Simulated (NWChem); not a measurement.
```tsv
	SMILES	formula	geometry optimised at
A	[SiH3][SiH2]NC	CH9NSi2	PBE-D3(BJ)/def2-SVP
B	[Si](Br)OC	CH3BrOSi, singlet	PBE-D3(BJ)/def2-SVP
C	C/C([SiH3])=C/F	C3H7FSi	PBE0/def2-SVP
D	[Al]([F])([Cl])[F]	AlClF2	PBE0/def2-SVP
```

Task: Rank by dipole moment, lowest first, as NWChem gives it at r2SCAN0/6-31G*. Flexible species stand in one conformer each, which need not be the lowest.

Result: D (0.11 D), A (1.48 D), C (1.76 D), B (2.14 D)
